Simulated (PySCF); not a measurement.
Mean polarisability (bohr³) of eight silicon and germanium compounds: PBE beside PBE0, computed with PySCF for isolated molecules in the bases named; differences from unrounded values. The eight are the first of their class met in an unordered collection, after screening for sound electronic states; none was chosen by its value. Each molecule has one DFT geometry for both levels.

```
molecule                                                     basis  PBE0   PBE  difference
-------------------------------------------------------  ---------  ----  ----  ----------
1-fluorosilolane (C4H9FSi), SMILES F[SiH]1CCCC1          def2-TZVP  68.7  71.2         2.5
Si(H)(F)(OMe)(NH2) (CH₆FNOSi), SMILES F[SiH](OC)N        def2-TZVP  46.6  48.9         2.4
C4H7FSi, SMILES C(=C[Si@H](C)F)=C                        def2-TZVP  73.3   [?]         [?]
CH7FO2Si2, SMILES O[Si](O)(F)C[SiH3]                     def2-TZVP  68.1  71.3         3.2
C₃H₇ClOSi, SMILES O=CCC[SiH2]Cl                          def2-TZVP  75.0  78.2         3.2
C₃H₅FSi, SMILES FC=C=C[SiH3]                             def2-TZVP  66.7   [?]         [?]
CH₇F₂NSi₂, SMILES [SiH2](F)C[Si@H](N)F                   def2-TZVP  66.4   [?]         [?]
methylsilylboronic acid (CH₇BO₂Si), SMILES C[SiH2]B(O)O  def2-TZVP  62.2  65.1         3.0
```

Question: What belongs in the gaps? (The exact figures need the calculation; the answer reports its results.)

Answer: 
- C₃H₅FSi, SMILES FC=C=C[SiH3], PBE: 68.9
- C₃H₅FSi, SMILES FC=C=C[SiH3], difference: 2.2
- C4H7FSi, SMILES C(=C[Si@H](C)F)=C, PBE: 75.6
- C4H7FSi, SMILES C(=C[Si@H](C)F)=C, difference: 2.4
- CH₇F₂NSi₂, SMILES [SiH2](F)C[Si@H](N)F, PBE: 69.5
- CH₇F₂NSi₂, SMILES [SiH2](F)C[Si@H](N)F, difference: 3.2

PBE lies below PBE0 in 0 and above it in 8 of the eight; the mean signed difference is 2.8 and the largest 3.2 bohr³.
